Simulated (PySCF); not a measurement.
Isomers C$_{7}$H$_{8}$P$_{2}$:

A. `C=Cc1ccpc(C)p1`
B. SMILES [H]/P=P/Cc1ccccc1
C. `c1cpc(C2CC2)cp1`

Spectrum 1. ¹³C{¹H} NMR (computed): δ 140.6 (C), 135.5 (CH), 134.7 (CH), 132.2 (CH), 55.9 (CH2).

Spectrum 2. ¹³C{¹H} NMR (computed): δ 216.4 (C), 172.0 (C), 161.5 (CH), 147.2 (CH), 130.4 (CH), 118.1 (CH2), 29.6 (CH3).

Spectrum 3. ¹³C{¹H} NMR (computed): δ 192.5 (C), 167.1 (CH), 163.3 (CH), 163.2 (CH), 28.4 (CH), 22.3 (CH2).

PySCF calculation with σ from GIAO-PBE0/pcSseg-1 and coordinates at the PBE0-D3(BJ)/def2-SVP level; one conformer, rapidly exchanging positions averaged, non-relativistic, gas phase.

Referencing at the same level of theory: TMS for ¹³C. Splittings of carbon signals by F and P are missing where no couplings were computed. Shifts are as computed. Against solution values, carbons near 30 ppm lie about +2 ppm off and those near 130 ppm about +5 ppm. Of 1313 compounds with measured shifts, 239 miss one by over three times the rms of a fit or turn the order of signals round; such compounds aren't used in these exercises.

Question: Match each spectrum to its structure.

Answer: 1–B, 2–A, 3–C.

- Spectrum 1 (B): 5 ¹³C signals; δC 135.5 is an aromatic CH; δC 134.7 is an aromatic CH.
- Spectrum 2 (A): 7 ¹³C signals; δC 147.2 is an alkene CH; δC 130.4 is an aromatic CH.
- Spectrum 3 (C): 6 ¹³C signals; δC 28.4 is a three-membered-ring carbon; δC 22.3 is a three-membered-ring carbon.

Cost: 3 timed runs behind this (PBE0/pcSseg-1 NMR shielding; inputs of 17 atoms) took 40 to 56 s of wall time each, on one thread of Arm Neoverse V1. The hosts were shared with other jobs.
